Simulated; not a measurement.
input.yaml

```yaml
crystal:
  periodic: [false, false, false]
  atoms:
    - { symbol: Ta, position_ang: [-0.377067, 0.376505, -0.284006] }
    - { symbol: Cl, position_ang: [3.220155, -0.331759, -0.450722] }
    - { symbol: F, position_ang: [0.582446, 0.332915, 1.322096] }
    - { symbol: Cl, position_ang: [0.11178, -0.550945, -2.326289] }
    - { symbol: F, position_ang: [-2.024094, 1.238336, -0.288549] }
    - { symbol: F, position_ang: [-1.209856, -1.217942, 0.286055] }
    - { symbol: Br, position_ang: [0.821796, 2.640261, -0.840606] }
    - { symbol: H, position_ang: [3.000639, 0.980529, -0.610278] }
basis:
  gaussian: { orbitals: def2-SVP }
hamiltonian:
  xc: pbe
relax:
  f_tol: 0.03
  max_steps: 50
```

Command:

```bash
$ dft run input.yaml --threads 4 --pin off --max-ram 5120MiB --backend cpu --events-out ev --progress --plain --runs-dir out
```

Hardware: 4 threads of Arm Neoverse V1 (shared host).

Q: Roughly how long does this run take, and how much memory?

A: 34 s, with a peak of 0.24 GiB, for 11 ionic steps.
